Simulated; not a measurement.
The numbers below are computed, except where a source is named.
Polarisability of the astatine ion At2+, [Hg] 6p3, at imaginary frequency. Level of theory: scalar-relativistic Kohn-Sham, PBE, spin-polarised, spherical densities, finite nucleus; open shells are filled with parallel spins first (spin-orbit coupling, left out, can overturn this in heavy ions); Fermi nuclear charge, rms radius 5.5391 fm (a radial shooting solver on a logarithmic mesh with Libxc functionals). Response by self-consistent Sternheimer equations with the Hartree and adiabatic LDA kernel, the relativistic mass of each level held fixed and spin-orbit coupling left out.

w (hartree),alpha1(iw) (bohr^3)
0.00266,15.95
0.0143,15.94
0.0360,15.89
0.0697,15.73
0.118,15.34
0.186,14.54
0.280,13.14
0.413,11.04
0.605,8.477
0.892,5.928
1.35,3.815
2.12,2.249
3.59,1.138
6.94,0.4326
17.5,0.1029

Static values: alpha1 = 15.95 bohr^3 (2.363 angstrom^3; uncoupled 25.73). C6 = 131.9, triple-dipole C9 = 1470 atomic units. One-pole (London) frequency 4 C6 / (3 alpha1^2) = 0.691 hartree, against 0.883 for minus the highest occupied eigenvalue.

Timing: the calculation behind this needed 1.6 s (wall time) on one thread (processor not recorded).
